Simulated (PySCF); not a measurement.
## Steps of a relaxation of Nd(NCS)3

Nd(NCS)3 (singlet in the valence; each metal's 4f electrons, 3 of them, lie in its core potential, out of spins and levels). PySCF 2.14.0, RKS PBE0, Nd lcecp-1-SVP with ECP49, N def2-SVP, C def2-SVP, S def2-SVP; non-relativistic Hamiltonian with scalar-relativistic core potentials where named; density fitting; no spin-orbit coupling. Origin of the start: template. Columns: position (Å) and force (eV/Å). Energies are counted from the last step; some of the 6 steps are shown. Forces carry noise of the integration grid, about 0.01 to 0.03 eV/Å.

Run from Python with OMP_NUM_THREADS=4. Where DIIS fails, smearing, a level shift and second-order steps follow.
It took 2.1 min on 4 threads of AMD EPYC (Zen 3), on a shared host, from the converged density of the start.

```xyz
10
step 0  E = 0.525 eV
Nd    0.0000    0.0000    0.0000     0.00    0.00    0.00
N     2.4018    0.0000    0.0000    -2.83    0.00    0.00
C     3.5917    0.0000    0.0000     2.24    0.00    0.00
S     5.2017    0.0000    0.0000    -1.19    0.00    0.00
N    -1.2009    2.0800    0.0000     1.42   -2.45    0.00
C    -1.7958    3.1105    0.0000    -1.12    1.94    0.00
S    -2.6008    4.5048    0.0000     0.59   -1.02    0.00
N    -1.2009   -2.0800    0.0000     1.42    2.45    0.00
C    -1.7959   -3.1105    0.0000    -1.12   -1.94    0.00
S    -2.6009   -4.5048    0.0000     0.59    1.02    0.00
```

```xyz
10
step 2  E = 0.021 eV
Nd    0.0000    0.0000    0.0000     0.00    0.00    0.00
N     2.2732    0.0000    0.0000     0.14    0.00    0.00
C     3.4833    0.0000    0.0000    -0.83    0.00    0.00
S     5.0549    0.0000    0.0000     0.31    0.00    0.00
N    -1.1366    1.9687    0.0000    -0.07    0.12    0.00
C    -1.7416    3.0166    0.0000     0.41   -0.72    0.00
S    -2.5274    4.3777    0.0000    -0.16    0.27    0.00
N    -1.1366   -1.9687    0.0000    -0.07   -0.12    0.00
C    -1.7417   -3.0166    0.0000     0.41    0.72    0.00
S    -2.5275   -4.3776    0.0000    -0.16   -0.27    0.00
```

```xyz
10
step 3  E = 0.001 eV
Nd    0.0000    0.0000    0.0000     0.00    0.00    0.00
N     2.2442    0.0000    0.0000     0.17    0.00    0.00
C     3.4497    0.0000    0.0000     0.05    0.00    0.00
S     5.0305    0.0000    0.0000    -0.13    0.00    0.00
N    -1.1221    1.9435    0.0000    -0.08    0.14    0.00
C    -1.7248    2.9875    0.0000    -0.02    0.04    0.00
S    -2.5152    4.3566    0.0000     0.07   -0.11    0.00
N    -1.1221   -1.9435    0.0000    -0.08   -0.14    0.00
C    -1.7249   -2.9875    0.0000    -0.02   -0.04    0.00
S    -2.5153   -4.3565    0.0000     0.07    0.11    0.00
```

Q: Where does the relaxation end?

A: It converges at step 5 in D3h:
```xyz
10
step 5  E = 0
Nd    0.0000    0.0000    0.0000
N     2.2494    0.0000    0.0000
C     3.4542    0.0000    0.0000
S     5.0325    0.0000    0.0000
N    -1.1247    1.9481    0.0000
C    -1.7271    2.9914    0.0000
S    -2.5162    4.3583    0.0000
N    -1.1247   -1.9481    0.0000
C    -1.7271   -2.9914    0.0000
S    -2.5163   -4.3582    0.0000
```

Q: How did the contacts change?

A: 
```
     contact  start (Å)  end (Å)
Nd1–N2 (NCS)      2.402    2.249
Nd1–N5 (NCS)      2.402    2.249
Nd1–N8 (NCS)      2.402    2.249
```


A frequency check found unstable modes (1, the lowest at -12 cm⁻¹), so the relaxed geometry is a saddle point, or these are noise. An lcecp potential fixes the number of 4f electrons, so in runs with it no electron can move into or out of that shell.
